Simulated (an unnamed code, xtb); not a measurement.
## C3H6BN: which of two structures lies lower

We compare I, a singlet given by its coordinates, with II, `C#CCBN`, a singlet. Both are isolated molecules in the gas phase, relaxed with B3LYP/def2-SVP; the shapes shown needn't be the lowest conformers.

I (Å):

```xyz
11

C    -0.3907   -0.7198    0.0217
C     0.8225    1.3556   -1.2932
C     0.8055    2.1759   -2.4995
B    -0.0689    0.0423   -1.3013
N     0.7698    2.8208   -3.4619
H     0.1613   -0.3899    0.9156
H    -1.4711   -0.5562    0.2168
H    -0.2911   -1.8125   -0.0945
H    -0.4928   -0.3743   -2.3527
H     1.8566    0.9888   -1.1217
H     0.6003    1.9797   -0.4090
```

Close contacts (Å): C1–B4 1.56, C2–C3 1.46, C2–B4 1.59, C3–N5 1.16, C1–H6 1.10, C1–H7 1.11, C1–H8 1.10, C2–H10 1.11, C2–H11 1.10, B4–H9 1.21.

II (Å):

```json
{"atom": "C", "x (Å)": "0.4133", "y (Å)": "0.2933", "z (Å)": "3.0208"}
{"atom": "C", "x (Å)": "1.4257", "y (Å)": "0.6263", "z (Å)": "2.4401"}
{"atom": "C", "x (Å)": "2.6106", "y (Å)": "1.0018", "z (Å)": "1.6775"}
{"atom": "B", "x (Å)": "2.5352", "y (Å)": "0.6983", "z (Å)": "0.1119"}
{"atom": "N", "x (Å)": "1.4118", "y (Å)": "0.1172", "z (Å)": "-0.4585"}
{"atom": "H", "x (Å)": "-0.4679", "y (Å)": "0.0100", "z (Å)": "3.5642"}
{"atom": "H", "x (Å)": "3.5049", "y (Å)": "0.4900", "z (Å)": "2.0815"}
{"atom": "H", "x (Å)": "2.8238", "y (Å)": "2.0802", "z (Å)": "1.8062"}
{"atom": "H", "x (Å)": "3.4776", "y (Å)": "0.9810", "z (Å)": "-0.5918"}
{"atom": "H", "x (Å)": "1.3273", "y (Å)": "-0.0903", "z (Å)": "-1.4460"}
{"atom": "H", "x (Å)": "0.5979", "y (Å)": "-0.1360", "z (Å)": "0.0960"}
```

Which of the two would you expect CCSD(T)/def2-SVP + ΔMP2/def2-TZVPP electronic energies to favour?

Not settled: CCSD(T)/def2-SVP + ΔMP2/def2-TZVPP gives E(II) − E(I) = −1.46 kcal/mol, but this leans on the basis-set step: CCSD(T) alone gives +0.86 kcal/mol.

How the difference moves with the method:

```json
{"level": "B3LYP/def2-SVP", "geometry": "B3LYP/def2-SVP", "E(II) − E(I) (kcal/mol)": "−1.49", "departure from the last row (kcal/mol)": "−0.03", "job, with rough time for the two": "optimisation, 2 min"}
{"level": "HF/def2-SVP", "geometry": "B3LYP/def2-SVP", "E(II) − E(I) (kcal/mol)": "+3.33", "departure from the last row (kcal/mol)": "+4.80", "job, with rough time for the two": "part of the CCSD(T) run"}
{"level": "MP2/def2-SVP", "geometry": "B3LYP/def2-SVP", "E(II) − E(I) (kcal/mol)": "+0.77", "departure from the last row (kcal/mol)": "+2.24", "job, with rough time for the two": "part of the CCSD(T) run"}
{"level": "CCSD(T)/def2-SVP", "geometry": "B3LYP/def2-SVP", "E(II) − E(I) (kcal/mol)": "+0.86", "departure from the last row (kcal/mol)": "+2.32", "job, with rough time for the two": "single point"}
{"level": "CCSD(T)/def2-SVP + ΔMP2/def2-TZVPP", "geometry": "B3LYP/def2-SVP", "E(II) − E(I) (kcal/mol)": "−1.46", "departure from the last row (kcal/mol)": "", "job, with rough time for the two": "single point, 33 s"}
```

HF/def2-SVP, MP2/def2-SVP, CCSD(T)/def2-SVP put the two in the other order. The largest departure from CCSD(T)/def2-SVP + ΔMP2/def2-TZVPP is that of HF/def2-SVP, 4.80 kcal/mol. Levels run at GFN2-xTB geometries aren't shown. The last row adds to CCSD(T) the change of the MP2 difference between the two basis sets, here −2.32 kcal/mol.

With harmonic frequencies from B3LYP/def2-SVP (ideal gas, rigid rotor, one conformer each, 298.15 K, 1 atm): on the last row, ΔE + ΔZPE = +0.35 kcal/mol. A mode under 50 cm⁻¹ makes harmonic enthalpies and free energies unreliable, so none is given.

The correlated steps freeze 5 core orbitals. Programs: unnamed code; the last row on 2 threads of Intel(R) Xeon(R) Processor @ 2.70GHz on a shared host.
